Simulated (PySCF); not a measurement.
# Trend along the sixth-period p block: MAt molecules

PBE0 with double-zeta basis sets in PySCF, for the lowest determinant that a PBE0 search found; no spin–orbit coupling. De refers to high-spin ground-configuration atoms. A positive dipole means M(−)At(+).

| M | basis | state (unpaired electrons) | Re (Å) | ωe (cm⁻¹) | De (eV) | μ (D) |
| --- | --- | --- | --- | --- | --- | --- |
| Tl | def2-SVP | singlet (closed shell) | 2.944 | 126 | 3.35 | -4.35 |
| Pb | def2-SVP | doublet (π ↑) | 2.903 | 140 | 2.75 | -2.97 |
| Bi | def2-SVP | triplet (π ↑↑) | 2.881 | 148 | 2.08 | -2.07 |
| At | def2-SVP | singlet (closed shell) | 2.874 | 158 | 1.70 | n/a |

The shortest bond is that of At2 (2.874 Å), the longest that of TlAt (2.944 Å). TlAt is bound most strongly (3.35 eV) and At2 least (1.70 eV).

The state changes along the series, so neighbouring rows are not always alike in their bonding.

These are scalar-relativistic numbers at best; spin–orbit coupling would shift them, the dissociation energy most. States were picked by a PBE0 search and need not be the measured ground states.
